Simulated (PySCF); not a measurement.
C3H4OSi.
SMILES with atom numbers: `[O:1]=[c:2]1[cH:3][c:4]1[SiH3:5]` (hydrogens: H6 on C3; H7, H8, H9 on Si5)

Computed by this run: PBE0/cc-pVDZ geometry optimisation, gas phase in PySCF 2.14.0; density fitting, grid level 1; the optimiser is geomeTRIC in internal coordinates, started from a GFN2-xTB structure.

Geometry at step 1:
```
atom  x, y, z in Å
O1      2.4366   -1.4266    0.4420
C2      1.7389   -0.4843    0.1748
C3      1.5316    0.8667   -0.2042
C4      0.4233    0.1092    0.0025
Si5    -1.4510    0.0129    0.0178
H6      1.8551    1.8752   -0.4855
H7     -1.8813   -0.3783    1.3953
H8     -2.0433    1.3342   -0.3617
H9     -1.8642   -1.0448   -0.9551
```

Problem. What forces act on the atoms?

Solution. 
```csv
atom,Fx (eV/Å),Fy (eV/Å),Fz (eV/Å)
O1,-0.032,0.026,-0.016
C2,0.028,-0.092,0.031
C3,0.034,0.195,-0.055
C4,0.027,-0.058,0.017
Si5,-0.062,-0.011,0.000
H6,-0.033,-0.089,0.026
H7,0.018,0.017,0.002
H8,0.007,-0.004,0.003
H9,0.015,0.015,-0.008
```

The largest, 0.21 eV/Å, acts on C3; the rms over all components is 0.052 eV/Å. The forces sum to zero within rounding, as they must for an isolated molecule in no field.

Problem. Give the force on C3 in Eh/bohr and in nN.

Solution. 0.206 eV/Å ÷ 51.422 = 0.00400 Eh/bohr, and 0.206 eV/Å × 1.602 = 0.33 nN.

Problem. How far is this geometry from the end of the optimisation?

Solution. 0.001 eV above it, and 0.005 Å rms away after alignment. The bonds farthest from their final lengths, with half the difference of the two atoms' forces along the bond (positive lengthens):

| bond | now (Å) | final (Å) | force along bond (eV/Å) |
| --- | --- | --- | --- |
| C3–H6 | 1.096 | 1.093 | -0.15 |
| C2–C3 | 1.418 | 1.421 | +0.15 |
| C4–Si5 | 1.877 | 1.879 | +0.04 |

The angle farthest from its final value is H7–Si5–H9, 109.6° against 110.1°.

What follows is the cost of the whole optimisation. Hardware: Arm Neoverse V2, one thread, no GPU (shared host). Cost: 7.1 s, 0.53 GiB resident at most.
